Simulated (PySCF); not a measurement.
## ORD: `C#CC(=C=CC#N)C#N`, C$_{7}$H$_{2}$N$_{2}$

Cartesian coordinates in Å; atom numbers follow the order of the lines, from 1:
```xyz
11

C     2.5940    1.3167    0.5180
C     1.7387    0.5302    0.1781
C     0.7451   -0.4184   -0.2215
C    -0.5136   -0.0703   -0.4450
C    -1.7539    0.2807   -0.6816
C    -2.7690    0.2898    0.3247
N    -3.6105    0.3092    1.1209
C     1.1362   -1.7951   -0.3863
N     1.4608   -2.8985   -0.5209
H     3.3505    2.0188    0.8205
H    -2.0502    0.5880   -1.6946
```

Theory: PySCF 2.14.0, TDDFT CAM-B3LYP/aug-cc-pVDZ circular dichroism and optical rotation, one conformer, gas phase. Geometry: PBE0-D3(BJ)/def2-SVP.

No stereocentre is labelled: unless the shape is locked (an allene, a helicene, a hindered biaryl), the mirror image is equally populated and a measured rotation or CD is zero.

Give the optical rotatory dispersion at 633, 589.3, 546, 436, 405, 365, 355 nm.

[α] in deg dm⁻¹ (g/mL)⁻¹:
| λ (nm) | origin-invariant length gauge | modified velocity gauge | length gauge (centre of mass) | isotropic polarisability (au) |
| --- | --- | --- | --- | --- |
| 633 | -125.3 | -123.5 | -125.0 | 103.7 |
| 589.3 | -149.5 | -147.4 | -149.2 | 104.6 |
| 546 | -181.7 | -179.2 | -181.3 | 105.6 |
| 436 | -341.4 | -336.8 | -340.8 | 110.4 |
| 405 | -431.0 | -425.2 | -430.1 | 112.8 |
| 365 | -619.0 | -610.8 | -617.7 | 117.3 |
| 355 | -687.7 | -678.6 | -686.2 | 118.8 |

And for the mirror image at 589.3 nm?

+149.5 deg dm⁻¹ (g/mL)⁻¹ (origin-invariant length gauge): the same size and the opposite sign.

What is the molar rotation [Φ] = [α]·M/100 of the geometry above at 589.3 nm?

With M = 114.11 g/mol, -170.6 deg cm² dmol⁻¹ (origin-invariant length gauge).

The first excitation lies at 4.74 eV (262 nm) with R = +0.9 × 10⁻⁴⁰ esu² cm² (velocity form).

The PySCF run behind this (11 atoms in its input) took 99 s on one thread of Arm Neoverse V1, with a peak memory of 1 GiB. The host was shared, so the time is rough.
